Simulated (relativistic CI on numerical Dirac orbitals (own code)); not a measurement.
Radial Dirac CI calculation of Cn II.

Command:

```sh
python run_levels.py task.json out
```

Input:

```
atom Cn  Z=112  charge=1  electrons=111
nucleus A=285  rms_radius_fm=6.0716
hamiltonian dirac-coulomb  breit=on  qed=on  c_scale=1
orbitals kli  potential=per-configuration
slater_scale 1.2
correlation none
mixing on
grid step=0.0125 r_max=161.8
scf mixing=0.4 start=green max_iterations=150 tolerance=2e-08 node_fill=0.05
configurations
  [Rn] 5f14 6d10 7s
  [Rn] 5f14 6d9 7s2
  [Rn] 5f14 6d10 7p
  [Rn] 5f14 6d8 7s2 7p
  [Rn] 5f14 6d8 7s 7p2
end
```

Output:

```
SCF 1: [Rn] 5f14 6d10 7s
 iter      energy (Ha)   residual   last orbital (Ha)
    1    -47276.039886   3.12e+00     -1.48653
    2    -47321.246447   1.42e+00     -0.86997
    3    -47326.480555   5.91e-01     -0.80622
    4    -47327.634665   1.10e-01     -0.84141
    5    -47327.659676   2.93e-02     -0.82998
    6    -47327.668172   3.51e-03     -0.82873
    7    -47327.669491   7.25e-04     -0.83067
    8    -47327.669468   2.17e-04     -0.83057
    9    -47327.669479   4.60e-05     -0.83048
   10    -47327.669473   2.89e-06     -0.83047
   11    -47327.669474   3.60e-07     -0.83047
   12    -47327.669474   6.54e-08     -0.83047
   13    -47327.669474   4.11e-09     -0.83047
SCF 2: [Rn] 5f14 6d9 7s2
 iter      energy (Ha)   residual   last orbital (Ha)
    1    -47277.023678   3.12e+00     -1.48653
    2    -47321.235539   1.43e+00     -0.88377
    3    -47326.532857   5.78e-01     -0.79234
    4    -47327.465112   2.68e-01     -0.84754
    5    -47327.656048   3.12e-02     -0.86178
    6    -47327.671530   8.88e-03     -0.87245
    7    -47327.672951   2.16e-03     -0.87480
    8    -47327.673506   2.18e-04     -0.87626
    9    -47327.673551   2.84e-04     -0.87634
   10    -47327.673511   8.51e-06     -0.87628
   11    -47327.673512   5.86e-07     -0.87629
   12    -47327.673512   1.78e-07     -0.87629
   13    -47327.673512   6.54e-09     -0.87629
SCF 3: [Rn] 5f14 6d10 7p
 iter      energy (Ha)   residual   last orbital (Ha)
    1    -47276.099758   3.12e+00     -0.66243
    2    -47320.887382   1.43e+00     -0.40840
      ... 23 steps not shown
SCF 5: [Rn] 5f14 6d8 7s 7p2
 iter      energy (Ha)   residual   last orbital (Ha)
    1    -47278.009765   3.10e+00     -0.66243
    2    -47320.432534   1.43e+00     -0.43441
    3    -47325.784027   5.75e-01     -0.41261
    4    -47326.884076   7.97e-02     -0.43037
    5    -47326.889471   2.95e-02     -0.42404
    6    -47326.895360   1.24e-02     -0.42097
    7    -47326.898762   3.25e-03     -0.42298
    8    -47326.898323   3.14e-04     -0.42248
    9    -47326.898261   1.25e-04     -0.42242
   10    -47326.898285   1.73e-06     -0.42244
   11    -47326.898285   4.38e-07     -0.42244
   12    -47326.898285   5.26e-09     -0.42244
orbital energies (Ha): 5f5/2 -3.2670  5f7/2 -3.0388  6s -5.4487  6p1/2 -4.0485  6p3/2 -2.4534  6d3/2 -0.8925  6d5/2 -0.7722  7s -0.8305
configuration averages (Ha): Dirac-Coulomb, Breit, QED
  6d10 7s                     -47327.669474   79.701919   56.939008
  6d9 7s2                     -47327.673512   79.703447   56.941674
  6d10 7p                     -47327.305924   79.701406   56.936986
  6d8 7s2 7p                  -47327.298586   79.704651   56.942565
  6d8 7s 7p2                  -47326.898285   79.704225   56.940473
levels: no., configuration, term, J, E (cm-1), weight
   1 6d9 7s2                2D   5/2              0.0  0.97
   2 6d10 7s                2S   1/2          10225.9  0.98
   3 6d9 7s2                2D   3/2          23532.1  0.97
   4 6d8 7s2 7p             4D*  7/2          38993.3  0.57
   5 6d8 7s2 7p             2G*  9/2          43756.7  0.40
   6 6d8 7s2 7p             2D*  3/2          49830.7  0.35
   7 6d8 7s2 7p             2F*  5/2          51848.9  0.39
   8 6d10 7p                2P*  1/2          58544.7  0.38
   9 6d8 7s2 7p             4D*  5/2          63604.5  0.38
  10 6d8 7s2 7p             4G*  7/2          63672.9  0.59
  11 6d8 7s2 7p             4D*  3/2          70935.0  0.42
  12 6d8 7s2 7p             4P*  1/2          73878.7  0.63
  13 6d8 7s2 7p             4D*  5/2          77269.4  0.25
  14 6d10 7p                2P*  1/2          79502.1  0.54
lowest total energy -47191.092885 Ha
end: converged
```

Against the reference input this run has: Slater scale 1.2. The reference run ends at -47191.086013 Ha with Breit and QED terms.

With so few configurations and no correlation the model can put configurations in the wrong order. Terms and fine structure of an open d or f shell near neutrality can be off by tens of per cent either way.

Run time about 1.4 s of CPU on one thread of Neoverse-N1 (shared host).
